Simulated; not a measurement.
Species: Sm+. Configuration: [Kr] 4d10 4f6 5s2 5p4 6s1 5f2 (not the ground configuration). All-electron calculation, Dirac Kohn-Sham, LDA (Slater exchange, VWN5 correlation), spin-unpolarised, spherical densities, finite nucleus; open shells fill j = l - 1/2 first; Fermi nuclear charge, rms radius 5.0819 fm. Program: a radial shooting solver on a logarithmic mesh with Libxc functionals.

Spin-orbit splittings of the eigenvalues, e(l+1/2) - e(l-1/2), with zeta = 2 splitting/(2l+1) and mean radii in bohr:

shell,occ.,splitting (eV),zeta (eV),<r> j=l-1/2,<r> j=l+1/2
2p,6,602.2,401.4,0.08076,0.08738
3p,6,121.9,81.26,0.2444,0.2571
3d,10,26.51,10.60,0.2287,0.2327
4p,6,26.85,17.90,0.5938,0.6232
4d,10,4.790,1.916,0.6659,0.6763
4f,6,0.5696,0.1627,0.9304,0.9415
5p,4,3.988,2.659,1.527,1.607
5d,0,0.4146,0.1658,2.191,2.226
5f,2,0.01067,0.003048,5.977,6.000
6p,0,0.6414,0.4276,3.832,4.006
6f,0,0.004644,0.001327,12.60,12.64

The run behind this took 0.17 s of wall time on one thread (processor not recorded).
